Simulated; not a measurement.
Basis sets compared for C₄H₄CuO₁₀²⁻ (relaxed from a model of trans-[Cu(H2O)2(ox)2]2-, whose bonding it doesn't keep). The state is a doublet with charge -2. Geometry r2SCAN-D4/def2-SVP. The program on 2 threads of AMD EPYC 7R13 on a shared host and a share (18 GiB) of an NVIDIA H100 80GB HBM3; times are rough, and most runs start from earlier orbitals.

```xyz
19

C     1.913    1.551   -1.244
C     1.508    0.431   -2.270
C    -1.912   -1.546    1.239
C    -1.507   -0.426    2.265
Cu    0.004   -0.001    0.000
O    -1.387    1.872   -1.498
O     1.381   -1.886    1.514
O     1.181    1.567   -0.169
O     2.823    2.333   -1.495
O     2.094    0.319   -3.340
O     0.506   -0.300   -1.879
O    -1.174   -1.568    0.168
O    -2.827   -2.322    1.486
O    -2.098   -0.309    3.331
O    -0.499    0.300    1.878
H    -1.007    1.089   -1.935
H    -0.623    2.152   -0.963
H     0.620   -2.160    0.971
H     1.004   -1.098    1.944
```

Single mean-field runs in def2-TZVP are fitted with def2-universal-jkfit. A multiply charged anion in the gas phase is held together partly by the finite basis. At PBE-D4/def2-SVP, PBE-D4/def2-TZVP, PBE0-D4/def2-SVP the highest occupied level of the charge -2 doublet lies above zero (up to 2.56 eV). The electron is either unbound and held by the finite basis, or the level is raised by self-interaction error. In the doublet geometry the species has come apart into loosely held pieces. Another isomer (doublet) lies 0.32 eV lower at PBE0-D4/def2-TZVP; other spin states weren't run for this one.

```csv
level,functions,energy (Eh),HOMO (eV),LUMO (eV),wall time
PBE-D4/def2-SVP,247,-2545.7379,2.56,3.47,7 s
PBE0-D4/def2-SVP,247,-2545.7060,0.19,4.42,12 s
```

(1) Estimate the rows for PBE-D4/def2-TZVP (with forces), PBE0-D4/def2-TZVP.

## Answers

(1) 
```json
{"level": "PBE-D4/def2-TZVP (with forces)", "functions": "503", "energy (Eh)": "-2547.0680", "HOMO (eV)": "2.03", "LUMO (eV)": "2.97", "wall time": "11 s"}
{"level": "PBE0-D4/def2-TZVP", "functions": "503", "energy (Eh)": "-2547.0190", "HOMO (eV)": "-0.19", "LUMO (eV)": "4.23", "wall time": "11 s"}
```
